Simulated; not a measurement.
Nudged elastic band run: GaH3N

Input file:

```yaml
crystal:
  periodic: [false, false, false]
  atoms:
    - { symbol: "N", position_ang: [0.359192, -1.220757, 0.172919] }
    - { symbol: Ga, position_ang: [-0.076804, 0.527418, -0.215028] }
    - { symbol: H, position_ang: [0.067723, -1.719405, 1.031944] }
    - { symbol: H, position_ang: [-1.334221, 0.775013, -1.135067] }
    - { symbol: H, position_ang: [0.984099, 1.637732, 0.145232] }
magnetization:
  spin_polarized: true
  initial_magnetization: 1
basis:
  gaussian: { orbitals: def2-SVP }
hamiltonian:
  xc: pbe
  dispersion: d4
neb:
  order_check: false
  images: 7
  f_tol: 0.05
  max_iterations: 60
  final_atoms:
    - { symbol: "N", position_ang: [0.54947325, -0.16554087, 0.41525354] }
    - { symbol: Ga, position_ang: [-0.44951577, 0.90719626, -0.69557459] }
    - { symbol: H, position_ang: [0.28069681, -1.11453692, 0.69205902] }
    - { symbol: H, position_ang: [-1.81653604, 0.26272964, -1.25414294] }
    - { symbol: H, position_ang: [1.43587075, 0.1101529, 0.84240498] }
  initial_path:
    images:
      - { positions_ang: [[0.359192, -1.220757, 0.172919], [-0.076804, 0.527418, -0.215028], [0.067723, -1.719405, 1.031944], [-1.334221, 0.775013, -1.135067], [0.984099, 1.637732, 0.145232]] }
      - { positions_ang: [[0.38395497, -1.0685094, 0.24663207], [-0.1046687, 0.60209812, -0.24988377], [0.11880805, -1.67522543, 0.97683956], [-1.36884739, 0.7606141, -1.16049181], [0.97074206, 1.38102361, 0.18690395]] }
      - { positions_ang: [[0.40871795, -0.9162618, 0.32034514], [-0.13253339, 0.67677825, -0.28473955], [0.16989311, -1.63104586, 0.92173513], [-1.40347379, 0.7462152, -1.18591662], [0.95738513, 1.12431522, 0.22857591]] }
      - { positions_ang: [[0.43348092, -0.7640142, 0.3940582], [-0.16039809, 0.75145837, -0.31959532], [0.22097816, -1.58686629, 0.86663069], [-1.43810018, 0.7318163, -1.21134143], [0.94402819, 0.86760683, 0.27024786]] }
      - { positions_ang: [[0.45824389, -0.61176661, 0.46777127], [-0.18826279, 0.82613849, -0.3544511], [0.27206321, -1.54268672, 0.81152625], [-1.47272657, 0.7174174, -1.23676624], [0.93067126, 0.61089844, 0.31191981]] }
      - { positions_ang: [[0.48105123, -0.50021017, 0.45464184], [-0.25357604, 0.84640293, -0.43973197], [0.27422161, -1.43564927, 0.78165944], [-1.55867894, 0.60374546, -1.24111042], [1.05697113, 0.48571205, 0.4445411]] }
      - { positions_ang: [[0.50385857, -0.38865374, 0.44151241], [-0.31888928, 0.86666737, -0.52501284], [0.27638001, -1.32861182, 0.75179263], [-1.6446313, 0.49007352, -1.24545459], [1.18327101, 0.36052567, 0.57716239]] }
      - { positions_ang: [[0.52666591, -0.27709731, 0.42838297], [-0.38420253, 0.88693182, -0.61029372], [0.27853841, -1.22157437, 0.72192583], [-1.73058367, 0.37640158, -1.24979877], [1.30957088, 0.23533928, 0.70978369]] }
      - { positions_ang: [[0.54947325, -0.16554087, 0.41525354], [-0.44951577, 0.90719626, -0.69557459], [0.28069681, -1.11453692, 0.69205902], [-1.81653604, 0.26272964, -1.25414294], [1.43587075, 0.1101529, 0.84240498]] }
```

Run as:

```bash
$ dft run input.yaml --threads 1 --pin off --max-ram 2048MiB --backend cpu --events-out ev --progress --plain --runs-dir out
```

Output, in part (warnings, iteration lines, the closing report on the highest movable image, with atoms numbered from 0):

```
NEB end point (image 0): max|allowed force component| = 1.994e-3 eV/Å (the criterion of neb.relax_end_points is 1.000e-2)
NEB end point (image 8): max|allowed force component| = 3.332e-3 eV/Å (the criterion of neb.relax_end_points is 1.000e-2)
NEB iter   1: max|band force component| = 7.811e0 eV/Å  barrier→ = 2.8886 eV  barrier← = 4.4205 eV  Δτ_max = 0.1906 Å  (341 SCF iters)
NEB iter   2: max|band force component| = 3.391e0 eV/Å  barrier→ = 1.7467 eV  barrier← = 3.2787 eV  Δτ_max = 0.1961 Å  (240 SCF iters)
NEB iter   3: max|band force component| = 1.268e0 eV/Å  barrier→ = 1.0239 eV  barrier← = 2.5559 eV  Δτ_max = 0.1318 Å  (245 SCF iters)
NEB iter   4: max|band force component| = 1.033e0 eV/Å  barrier→ = 0.9977 eV  barrier← = 2.5297 eV  CI = image 4  Δτ_max = 0.1750 Å  (225 SCF iters)
NEB iter   5: max|band force component| = 4.484e-1 eV/Å  barrier→ = 0.9653 eV  barrier← = 2.4972 eV  CI = image 4  Δτ_max = 0.1904 Å  (227 SCF iters)
NEB iter   6: max|band force component| = 5.151e-1 eV/Å  barrier→ = 0.9555 eV  barrier← = 2.4874 eV  CI = image 4  Δτ_max = 0.0978 Å  (226 SCF iters)
NEB iter   7: max|band force component| = 3.542e-1 eV/Å  barrier→ = 0.9427 eV  barrier← = 2.4747 eV  CI = image 4  Δτ_max = 0.0752 Å  (222 SCF iters)
NEB iter   8: max|band force component| = 1.732e-1 eV/Å  barrier→ = 0.9328 eV  barrier← = 2.4648 eV  CI = image 4  Δτ_max = 0.0456 Å  (222 SCF iters)
NEB iter   9: max|band force component| = 1.126e-1 eV/Å  barrier→ = 0.9293 eV  barrier← = 2.4613 eV  CI = image 4  Δτ_max = 0.0205 Å  (218 SCF iters)
NEB iter  10: max|band force component| = 7.242e-2 eV/Å  barrier→ = 0.9291 eV  barrier← = 2.4611 eV  CI = image 4  Δτ_max = 0.0969 Å  (216 SCF iters)
NEB iter  11: max|band force component| = 1.150e-1 eV/Å  barrier→ = 0.9290 eV  barrier← = 2.4609 eV  CI = image 4  Δτ_max = 0.0487 Å  (207 SCF iters)
NEB iter  12: max|band force component| = 1.162e-1 eV/Å  barrier→ = 0.9289 eV  barrier← = 2.4609 eV  CI = image 4  Δτ_max = 0.0504 Å  (190 SCF iters)
NEB iter  13: max|band force component| = 1.352e-1 eV/Å  barrier→ = 0.9289 eV  barrier← = 2.4609 eV  CI = image 4  Δτ_max = 0.1001 Å  (176 SCF iters)
NEB iter  14: max|band force component| = 2.316e-1 eV/Å  barrier→ = 0.9289 eV  barrier← = 2.4609 eV  CI = image 4  Δτ_max = 0.1025 Å  (180 SCF iters)
NEB iter  15: max|band force component| = 3.529e-1 eV/Å  barrier→ = 0.9289 eV  barrier← = 2.4609 eV  CI = image 4  Δτ_max = 0.1028 Å  (179 SCF iters)
NEB iter  16: max|band force component| = 3.926e-1 eV/Å  barrier→ = 0.9289 eV  barrier← = 2.4609 eV  CI = image 4  Δτ_max = 0.0886 Å  (175 SCF iters)
NEB iter  17: max|band force component| = 1.436e-1 eV/Å  barrier→ = 0.9289 eV  barrier← = 2.4609 eV  CI = image 4  Δτ_max = 0.0401 Å  (167 SCF iters)
NEB iter  18: max|band force component| = 1.905e-1 eV/Å  barrier→ = 0.9289 eV  barrier← = 2.4609 eV  CI = image 4  Δτ_max = 0.0199 Å  (166 SCF iters)
NEB iter  19: max|band force component| = 6.924e-2 eV/Å  barrier→ = 0.9289 eV  barrier← = 2.4609 eV  CI = image 4  Δτ_max = 0.0361 Å  (162 SCF iters)
NEB iter  20: max|band force component| = 7.806e-2 eV/Å  barrier→ = 0.9289 eV  barrier← = 2.4609 eV  CI = image 4  Δτ_max = 0.0399 Å  (160 SCF iters)
NEB iter  21: max|band force component| = 9.767e-2 eV/Å  barrier→ = 0.9289 eV  barrier← = 2.4609 eV  CI = image 4  Δτ_max = 0.0200 Å  (157 SCF iters)
NEB iter  22: max|band force component| = 4.859e-2 eV/Å  barrier→ = 0.9289 eV  barrier← = 2.4609 eV  CI = image 4  Δτ_max = 0.0000 Å  (401 SCF iters)
Total energy: -53895.88861537 eV, -1980.6373746693 hartree
Atom 0 at     0.398447    -0.989938     0.108476 Å, force    -0.000004    -0.000002    -0.000004 eV/Å
Atom 1 at    -0.530575     0.559832    -0.232236 Å, force     0.000000    -0.000003     0.000001 eV/Å
Atom 2 at     0.547287    -1.199875     1.114087 Å, force     0.000004     0.000003     0.000002 eV/Å
Atom 3 at    -1.414339     1.088607    -1.422773 Å, force    -0.000003     0.000002    -0.000003 eV/Å
Atom 4 at     0.999169     0.541375     0.432447 Å, force     0.000003    -0.000000     0.000004 eV/Å
Dipole moment:    -0.194945     0.172274     0.171845 e Å
```

The forces met the threshold. The profile has 2 maxima (images 4, 6) with wells between them (image 5): this band takes more than one step, which may be the mechanism or a detour left from its start path. Neighbouring images differ by up to 2.2 eV, so the band resolves the path poorly. A vibrational analysis at the climbing image gives one clearly imaginary mode, 1236i cm⁻¹: a first-order saddle point.

Final band (atoms are numbered from 1 in the order of the input):

```tsv
image	path coordinate (Å)	energy (eV)	Ga2–H5 (Å)	N1–H5 (Å)
0	0.00	0.00	1.58	2.93
1	0.41	0.04	1.58	2.80
2	0.83	0.19	1.59	2.55
3	1.24	0.52	1.61	2.15
4	1.66	0.93	1.67	1.68
5	2.46	-1.25	2.26	1.05
6	3.25	-1.20	2.69	1.03
7	4.05	-1.29	2.53	1.03
8	4.85	-1.53	2.56	1.02
```

The run took 4.1 min on 1 thread of Arm Neoverse V2 (shared host), peak memory 0.12 GiB.
